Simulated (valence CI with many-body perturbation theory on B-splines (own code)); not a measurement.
Hyperfine factors and g values of Mt XLIV

Calculated by relativistic CI+MBPT: six valence electrons over a frozen Dirac-Fock core [Kr] 4d10 4f14, radial functions for each j: 9 s, 9 p, 8 d, 6 f, 3 g, 1 h, with the one-electron correlation potential Σ1 (screened to all orders), the two-electron term Σ2, the three-electron term Σ3, Breit, model QED; selected single and double excitations, second order for the rest, scaled by the run's own slope (own B-spline code, finite nucleus).

The last digits are not significant, and no measured levels were compared; by estimate large intervals hold to a few tenths of a per cent, small ones and those within an open d or f shell to about a per cent. The list stops below the first excitations out of the core. The start configuration was taken from a lighter ion of the sequence.

A/g_I is the dipole constant over the nuclear g factor μ/I (μ in nuclear magnetons, uniformly magnetised nucleus), B/Q the quadrupole constant per barn. Both hold the static response of the core; the bare values leave it out. Large factors of s and p1/2 electrons are usually good to 5 to 10 %; those of open d and f shells near neutrality can be off by tens of per cent, and small factors of p3/2, d and f electrons come from cancelling terms and can be off by a factor of two or in sign, in half-filled shells by more. B is blank for J = 1/2, where it vanishes, and for nearly pure S terms. Energies count from the lowest level. Levels with J = 0 are left out.

Levels are named by their leading jj configuration (3d3/2^4 stands for four electrons in 3d with j = 3/2), which in mixed levels can hold well under half, so a name can repeat and another be missing.

| Level | E (cm⁻¹) | g | A/g_I (MHz) | A/g_I bare | B/Q (MHz/b) | B/Q bare |
| --- | --- | --- | --- | --- | --- | --- |
| (5s^2 5p1/2^2 5p3/2^2) J=2 | 0 | 1.335 | 67400 | 62400 | 11200 | 10800 |
| (5s^2 5p1/2^2 5p3/2 5d3/2) J=2 | 1274400 | 1.048 | 52700 | 49100 | -2810 | -2810 |
| (5s^2 5p1/2^2 5p3/2 5d3/2) J=1 | 1299700 | 1.104 | 48400 | 44700 | -77900 | -73900 |
| (5s^2 5p1/2^2 5p3/2 5d3/2) J=3 | 1301900 | 1.087 | 51300 | 47700 | 187000 | 178000 |
| (5s^2 5p1/2^2 5p3/2 5d5/2) J=4 | 1583000 | 1.252 | 31500 | 29200 | 185000 | 175000 |
| (5s^2 5p1/2^2 5p3/2 5d5/2) J=2 | 1613600 | 1.233 | 20200 | 19000 | -111000 | -107000 |
| (5s^2 5p1/2^2 5p3/2 5d5/2) J=3 | 1680900 | 1.214 | 27700 | 25900 | -9680 | -10500 |
| (5s^2 5p1/2^2 5p3/2 5d5/2) J=1 | 1705800 | 1.061 | -34100 | -31200 | 23000 | 21400 |
| (5s^2 5p1/2 5p3/2^3) J=1 | 1757800 | 1.498 | -398000 | -388000 | -85400 | -81800 |
| (5s^2 5p1/2 5p3/2^3) J=2 | 1785100 | 1.157 | 534000 | 514000 | -182000 | -174000 |
| (5s^2 5p1/2^2 5d3/2^2) J=2 | 2569900 | 0.773 | 36600 | 34600 | 636 | 483 |
| (5s 5p1/2^2 5p3/2^3) J=2 | 2631200 | 1.491 | 1200000 | 1160000 | -169000 | -161000 |
| (5s 5p1/2^2 5p3/2^3) J=1 | 2714100 | 1.174 | -1040000 | -1000000 | -67600 | -64500 |

Time and hardware: the calculation behind this took 6.5 min of wall time on one thread of Intel Xeon at 2.3 GHz. The host was shared with other jobs, which can slow a run.
